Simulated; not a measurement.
Gas-phase electronic energies from the program, PBE0-D4/def2-TZVP geometries. CCSD(T)/CBS is the MP2 limit (def2-TZVPP, def2-QZVPP) plus CCSD(T) − MP2 in def2-TZVPP, frozen cores. This one scheme is used for every species. Functionals use def2-TZVPP. B3LYP here is the variant with VWN-RPA as its local correlation; programs differ in this. One conformer a species, not always the lowest.

Consider the formal hydrolysis of a C–Al bond: `[CH3][AlH][CH]1CC1` + H₂O → `OC1CC1` + `[CH3][AlH2]`.

`[CH3][AlH][CH]1CC1`:

Cartesian coordinates in Å:
```
C 1.871 0.123 1.201
Al 0.868 -1.178 0.142
C -0.783 -0.635 -0.701
C -1.681 0.379 -0.008
C -0.931 0.788 -1.218
H 1.400 1.109 1.241
H 2.882 0.253 0.801
H 1.995 -0.228 2.232
H 1.415 -2.666 -0.018
H -1.334 -1.364 -1.289
H -2.751 0.238 -0.096
H -1.368 0.781 0.950
H -1.486 0.928 -2.138
H -0.098 1.474 -1.099
```

H₂O:

```xyz
3

O     0.344    0.068    0.168
H     0.060    0.336   -0.708
H    -0.404   -0.404    0.539
```

`OC1CC1`:

Cartesian coordinates in Å:
```
O 1.317 0.758 0.804
C 0.001 0.401 0.521
C -0.379 0.052 -0.883
C -0.227 -1.021 0.163
H 1.463 1.650 0.477
H -0.749 0.892 1.138
H -1.372 0.305 -1.233
H 0.403 0.119 -1.630
H -1.114 -1.515 0.539
H 0.657 -1.642 0.104
```

`[CH3][AlH2]`:

Cartesian coordinates in Å:
```
C -0.363 0.812 0.096
Al 0.399 -0.971 -0.113
H -0.946 0.916 1.015
H 0.445 1.552 0.151
H -0.994 1.100 -0.750
H 0.751 -1.856 1.160
H 0.708 -1.554 -1.559
```

```csv
level,ΔE (kJ/mol)
PBE,77.8
PBE0,78.9
B3LYP,73.2
SCS-MP2/def2-TZVPP,88.4
```

(1) What does CCSD(T)/CBS give? (An estimate is asked.)

Largest T1 diagnostic among the species: 0.009.

## Answers

(1) Computed: +93.0 kJ/mol. The listed levels differ from it by -15.2, -14.1, -19.8, -4.6 kJ/mol.

In def2-TZVPP, CCSD(T) changes the Hartree–Fock value by +23.8 kJ/mol (the triples alone add +3.0 kJ/mol) and MP2 changes it by +34.2 kJ/mol. The D4 term adds +7.5 kJ/mol with B3LYP and +4.5 kJ/mol with PBE0; it sums over pairs of atoms, weighted by their polarisabilities, and B3LYP, whose exchange is more repulsive, gets the larger term.

CCSD(T)/CBS has its own doubt, a few kJ/mol and more with outer-core shells, so smaller differences from it don't rank the levels.

Wall times of runs on species here (3 to 14 atoms): PBE0-D4/def2-TZVPP single point (4 runs), 0.2 to 3.8 s each on 2 to 4 threads; PBE0-D4/def2-TZVP relaxation (4 runs), 0.8 to 80 s each on 2 to 4 threads; CCSD(T)/def2-TZVPP single point (4 runs), 0.3 s to 4.1 min each on 2 to 4 threads; MP2/def2-QZVPP single point (2 runs), 9.5 to 33 s each on 4 threads; PBE0-D4/def2-TZVP vibrational analysis (3 runs), 0.8 to 50 s each on 2 to 4 threads; CCSD(T)/def2-QZVPP single point (2 runs), 1.4 s to 6.2 min each on 2 threads. They ran on Arm Neoverse V1 or Intel Xeon Platinum 8488C (where recorded). Some hosts were shared with other jobs. The program was a development build.
